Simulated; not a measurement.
Reaction (cleavage of the B–Si bond): `OB[SiH2][SiH2]F` + `CC(=N)S` → `CC(=N)SBO` + `F[SiH2][SiH3]`

Isolated molecules relaxed with PBE0-D4/def2-TZVP; ΔE leaves out vibrations. CBS: MP2 limit from def2 TZ/QZ plus the TZ coupled-cluster correction, frozen cores. Functionals use def2-TZVPP. B3LYP here is the variant with VWN-RPA as its local correlation; programs differ in this. One conformer a species, not always the lowest.

`OB[SiH2][SiH2]F`:

Cartesian coordinates in Å:
```
O 0.395 1.388 -1.739
B -0.785 1.238 -1.113
Si -1.084 -0.163 0.349
Si 1.021 -0.982 0.978
F 2.004 -0.548 -0.250
H 1.096 0.799 -1.432
H -1.671 1.965 -1.469
H -1.785 0.391 1.542
H -1.909 -1.290 -0.176
H 1.575 -0.341 2.199
H 1.142 -2.456 1.112
```

`CC(=N)S`:

Z-matrix (Å, degrees):
```
C
C 1 1.494
H 1 1.093 2 110.6
H 1 1.093 2 110.6 3 -119.3
H 1 1.089 2 108.9 3 120.4
N 2 1.262 1 121.1 3 -120.4
S 2 1.781 1 116.7 3 59.5
H 6 1.019 2 112.9 1 -180.0
H 7 1.342 2 97.8 1 0.1
```

`CC(=N)SBO`:

Z-matrix (Å, degrees):
```
C
C 1 1.490
H 1 1.089 2 108.1
H 1 1.092 2 111.0 3 -120.4
H 1 1.092 2 111.0 3 120.3
N 2 1.261 1 120.9 3 -0.2
S 2 1.797 1 119.6 3 179.7
H 6 1.019 2 112.7 1 -180.0
B 7 1.812 2 108.5 1 0.7
O 9 1.351 7 119.7 2 -180.0
H 9 1.190 7 122.5 2 0.1
H 10 0.962 9 115.3 7 0.0
```

`F[SiH2][SiH3]`:

```xyz
8

F     1.209   -1.352    1.361
Si    0.084   -0.228    1.132
Si   -0.106    0.252   -1.153
H    -1.194   -0.750    1.682
H     0.485    0.977    1.905
H     1.179    0.773   -1.690
H    -1.158    1.291   -1.323
H    -0.499   -0.963   -1.915
```

| level | ΔE (kcal/mol) | difference from CCSD(T)/CBS |
| --- | --- | --- |
| PBE-D4 | -17.6 | 1.5 |
| r2SCAN-D4 | -19.4 | -0.3 |
| PBE0-D4 | -18.3 | 0.8 |
| B3LYP-D4 | -18.7 | 0.4 |
| ωB97X-V | -18.6 | 0.5 |
| ωB97M-V | -19.0 | 0.1 |
| B2PLYP | -19.7 | -0.6 |
| r2SCAN | -19.4 | -0.3 |
| PBE0 | -18.4 | 0.7 |
| MP2/def2-TZVPP | -21.0 | -1.9 |
| CCSD/def2-TZVPP | -19.1 | 0.0 |
| CCSD(T)/def2-TZVPP | -19.1 | 0.0 |
| MP2/def2-QZVPP | -21.1 | -2.0 |
| HF/CBS(def2) | -21.3 | -2.2 |
| MP2/CBS(def2) | -21.1 | -2.0 |
| CCSD/CBS(def2) | -19.1 | 0.0 |
| CCSD(T)/CBS | -19.1 | 0 |

Largest T1 diagnostic among the species: 0.014.

From PBE to PBE0 (25 % exact exchange), in def2-TZVPP and without D4, ΔE moves by −0.8 kcal/mol.

CCSD(T)/CBS has its own doubt, a few kJ/mol and more with outer-core shells, so smaller differences from it don't rank the levels.

Wall-clock times of runs on species here (8 to 12 atoms): PBE-D4/def2-TZVPP single point (4 runs), 1.2 to 3.1 s each on 2 to 4 threads; B3LYP-D4/def2-TZVPP single point (4 runs), 1.9 to 6.5 s each on 2 to 4 threads; B97M-V/def2-TZVPP single point (2 runs), 3.5 to 4.1 s each on 2 threads; wB97M-V/def2-TZVPP single point (4 runs), 4.2 to 15 s each on 2 to 4 threads; PBE0-D4/def2-TZVP relaxation (4 runs), 8 to 53 s each on 2 to 4 threads; CCSD(T)/def2-TZVPP single point (4 runs), 13 s to 5.2 min each on 2 to 4 threads. They ran on various AMD EPYC and Arm Neoverse processors (where recorded). Some hosts were shared with other jobs. The program was a development build.
